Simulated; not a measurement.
Geometry optimisation of CH₄F₂O₂Si, SMILES `OC(F)O[SiH2]F`.

```yaml
crystal:
  periodic: [false, false, false]
  atoms:
    - {symbol: O, position_ang: [0.259125, -2.039943, -1.081078]}
    - {symbol: C, position_ang: [-0.279317, -1.123307, -0.235361]}
    - {symbol: F, position_ang: [0.205048, -1.289065, 1.071033]}
    - {symbol: O, position_ang: [0.043549, 0.170248, -0.637687]}
    - {symbol: Si, position_ang: [0.065854, 1.521267, 0.370845]}
    - {symbol: F, position_ang: [-1.402916, 1.686719, 1.067216]}
    - {symbol: H, position_ang: [1.181428, -1.760597, -1.258049]}
    - {symbol: H, position_ang: [-1.378517, -1.288154, -0.192640]}
    - {symbol: H, position_ang: [1.080905, 1.411097, 1.460536]}
    - {symbol: H, position_ang: [0.307841, 2.660535, -0.561815]}
basis:
  gaussian: {orbitals: def2-TZVP}
hamiltonian: {xc: pbe0, dispersion: d4}
relax: {f_tol: 0.005, max_steps: 150}
```

```sh
$ dft run in.yaml --threads 4 --pin off --events-out ev --progress --plain --max-ram 10444MiB
```

It prints (some lines left out):

```
Functional definition: PBE0
mean field -18501.39752828 eV, -679.9138184664 hartree, gradient 1.8e-5 eV, S^2 0.000000; 0 other end points of the search recorded, 0 dependent functions left out
relax step   1: F+E_penalty+E_count = -18501.55475642 eV  Δ(F+E_penalty+E_count) = +0.000e0 eV  max|allowed force component| = 1.200e0 eV/Å  Δτ_max = 0.0000 Å  (29 SCF iters, accepted)
mean field -18501.46144500 eV, -679.9161673626 hartree, gradient 8.4e-6 eV, S^2 0.000000; 0 other end points of the search recorded, 0 dependent functions left out
relax step   2: F+E_penalty+E_count = -18501.61887672 eV  Δ(F+E_penalty+E_count) = -6.412e-2 eV  max|allowed force component| = 7.172e-1 eV/Å  Δτ_max = 0.0273 Å  (33 SCF iters, accepted)
mean field -18501.48297965 eV, -679.9169587464 hartree, gradient 8.3e-6 eV, S^2 0.000000; 0 other end points of the search recorded, 0 dependent functions left out
relax step   3: F+E_penalty+E_count = -18501.64061251 eV  Δ(F+E_penalty+E_count) = -2.174e-2 eV  max|allowed force component| = 7.700e-2 eV/Å  Δτ_max = 0.0247 Å  (32 SCF iters, accepted)
mean field -18501.48383143 eV, -679.9169900489 hartree, gradient 8.2e-6 eV, S^2 0.000000; 0 other end points of the search recorded, 0 dependent functions left out
relax step   4: F+E_penalty+E_count = -18501.64139464 eV  Δ(F+E_penalty+E_count) = -7.821e-4 eV  max|allowed force component| = 6.069e-2 eV/Å  Δτ_max = 0.0078 Å  (33 SCF iters, accepted)
mean field -18501.48543982 eV, -679.9170491561 hartree, gradient 8.1e-6 eV, S^2 0.000000; 0 other end points of the search recorded, 0 dependent functions left out
relax step   5: F+E_penalty+E_count = -18501.64271230 eV  Δ(F+E_penalty+E_count) = -1.318e-3 eV  max|allowed force component| = 2.972e-2 eV/Å  Δτ_max = 0.0325 Å  (31 SCF iters, accepted)
mean field -18501.48584952 eV, -679.9170642122 hartree, gradient 8.1e-6 eV, S^2 0.000000; 0 other end points of the search recorded, 0 dependent functions left out
relax step   6: F+E_penalty+E_count = -18501.64300622 eV  Δ(F+E_penalty+E_count) = -2.939e-4 eV  max|allowed force component| = 1.901e-2 eV/Å  Δτ_max = 0.0172 Å  (32 SCF iters, accepted)
mean field -18501.48640617 eV, -679.9170846690 hartree, gradient 8.2e-6 eV, S^2 0.000000; 0 other end points of the search recorded, 0 dependent functions left out
relax step   7: F+E_penalty+E_count = -18501.64337085 eV  Δ(F+E_penalty+E_count) = -3.646e-4 eV  max|allowed force component| = 3.477e-2 eV/Å  Δτ_max = 0.0347 Å  (31 SCF iters, accepted)
mean field -18501.48688324 eV, -679.9171022008 hartree, gradient 8.2e-6 eV, S^2 0.000000; 0 other end points of the search recorded, 0 dependent functions left out
relax step   8: F+E_penalty+E_count = -18501.64364791 eV  Δ(F+E_penalty+E_count) = -2.771e-4 eV  max|allowed force component| = 4.158e-2 eV/Å  Δτ_max = 0.0347 Å  (31 SCF iters, accepted)
mean field -18501.48723794 eV, -679.9171152359 hartree, gradient 8.2e-6 eV, S^2 0.000000; 0 other end points of the search recorded, 0 dependent functions left out
relax step   9: F+E_penalty+E_count = -18501.64394092 eV  Δ(F+E_penalty+E_count) = -2.930e-4 eV  max|allowed force component| = 4.996e-2 eV/Å  Δτ_max = 0.0276 Å  (32 SCF iters, accepted)
mean field -18501.48745505 eV, -679.9171232146 hartree, gradient 8.2e-6 eV, S^2 0.000000; 0 other end points of the search recorded, 0 dependent functions left out
relax step  10: F+E_penalty+E_count = -18501.64413156 eV  Δ(F+E_penalty+E_count) = -1.906e-4 eV  max|allowed force component| = 4.078e-2 eV/Å  Δτ_max = 0.0163 Å  (32 SCF iters, accepted)
mean field -18501.48764436 eV, -679.9171301714 hartree, gradient 8.2e-6 eV, S^2 0.000000; 0 other end points of the search recorded, 0 dependent functions left out
relax step  11: F+E_penalty+E_count = -18501.64427377 eV  Δ(F+E_penalty+E_count) = -1.422e-4 eV  max|allowed force component| = 2.834e-2 eV/Å  Δτ_max = 0.0185 Å  (32 SCF iters, accepted)
mean field -18501.48773657 eV, -679.9171335602 hartree, gradient 8.2e-6 eV, S^2 0.000000; 0 other end points of the search recorded, 0 dependent functions left out
relax step  12: F+E_penalty+E_count = -18501.64433297 eV  Δ(F+E_penalty+E_count) = -5.920e-5 eV  max|allowed force component| = 1.252e-2 eV/Å  Δτ_max = 0.0129 Å  (32 SCF iters, accepted)
mean field -18501.48776749 eV, -679.9171346964 hartree, gradient 8.2e-6 eV, S^2 0.000000; 0 other end points of the search recorded, 0 dependent functions left out
relax step  13: F+E_penalty+E_count = -18501.64434481 eV  Δ(F+E_penalty+E_count) = -1.184e-5 eV  max|allowed force component| = 4.062e-3 eV/Å  Δτ_max = 0.0041 Å  (33 SCF iters, accepted)
mean field -18501.48776749 eV, -679.9171346964 hartree, gradient 8.2e-6 eV, S^2 0.000000; 1 other end points of the search recorded, 0 dependent functions left out
Total energy: -18501.64437394 eV, -679.9228898774 hartree
Atom 0 at     0.175245    -2.006853    -1.121604 Å, force     0.002965     0.001054    -0.001607 eV/Å
Atom 1 at    -0.231666    -1.115902    -0.190782 Å, force    -0.004062     0.003253     0.002422 eV/Å
Atom 2 at     0.367719    -1.378359     1.026528 Å, force     0.001917     0.000456    -0.000754 eV/Å
Atom 3 at     0.109381     0.167093    -0.557239 Å, force     0.000039    -0.002618     0.002315 eV/Å
Atom 4 at     0.040909     1.523526     0.368508 Å, force    -0.002243     0.000146    -0.001273 eV/Å
Atom 5 at    -1.451226     1.721874     0.891179 Å, force     0.003424    -0.001014    -0.000644 eV/Å
Atom 6 at     1.081528    -1.790503    -1.372609 Å, force    -0.000990    -0.001068     0.000430 eV/Å
Atom 7 at    -1.307991    -1.234209    -0.047198 Å, force    -0.000308    -0.000041    -0.001099 eV/Å
Atom 8 at     0.915195     1.435729     1.552976 Å, force    -0.000685    -0.000346    -0.000067 eV/Å
Atom 9 at     0.383906     2.626403    -0.546760 Å, force    -0.000059     0.000176     0.000275 eV/Å
Dipole moment:     0.261953     0.162128    -0.161105 e Å
```

Run time 35 s (4 threads of an Intel Xeon Platinum 8488C on a shared host); peak host memory 0.58 GiB.
